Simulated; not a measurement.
`BC1(O)CC1` and `OC1([SiH3])CC1` differ in one atom or group.

PBE0-D4/def2-TZVP geometries, multiplicity 1. Each molecule was computed in one conformer, which needn't be the lowest.

```tsv
property	`BC1(O)CC1`
size of the dipole moment (ωB97M-V/def2-TZVPP) / D	1.11
LUMO energy (ωB97M-V/def2-TZVPP) / eV	2.14
HOMO energy (PBE/def2-TZVPP) / eV	-6.12
LUMO energy (B3LYP/def2-TZVPP) / eV	0.28
HOMO–LUMO gap (PBE/def2-TZVPP) / eV	5.72
LUMO energy (PBE0/def2-TZVPP) / eV	0.53
```

(1) Give the same properties after the change, and the shifts. (Best estimate.)

Results:

(1) The program gave:
| property | `OC1([SiH3])CC1` | shift |
| --- | --- | --- |
| size of the dipole moment (ωB97M-V/def2-TZVPP) / D | 1.26 | 0.15 |
| LUMO energy (ωB97M-V/def2-TZVPP) / eV | 2.12 | -0.02 |
| HOMO energy (PBE/def2-TZVPP) / eV | -5.97 | 0.15 |
| LUMO energy (B3LYP/def2-TZVPP) / eV | 0.29 | 0.01 |
| HOMO–LUMO gap (PBE/def2-TZVPP) / eV | 5.67 | -0.05 |
| LUMO energy (PBE0/def2-TZVPP) / eV | 0.56 | 0.03 |

Dipoles are sizes alone; their direction can turn.

B3LYP here is the variant with VWN-RPA as its local correlation; programs differ in this.

Positive LUMOs are unbound, so they and the gaps depend on the basis.

Wall times of runs on species here (12 to 13 atoms): PBE0-D4/def2-TZVPP single point (2 runs), 2.2 to 2.5 s each; wB97M-V/def2-TZVPP single point (2 runs), 7.5 to 10 s each; PBE0-D4/def2-TZVP relaxation (2 runs), 18 to 40 s each. They ran on 4 threads of Arm Neoverse V1 or Intel Xeon Platinum 8488C. The hosts were shared with other jobs. The program was a development build.
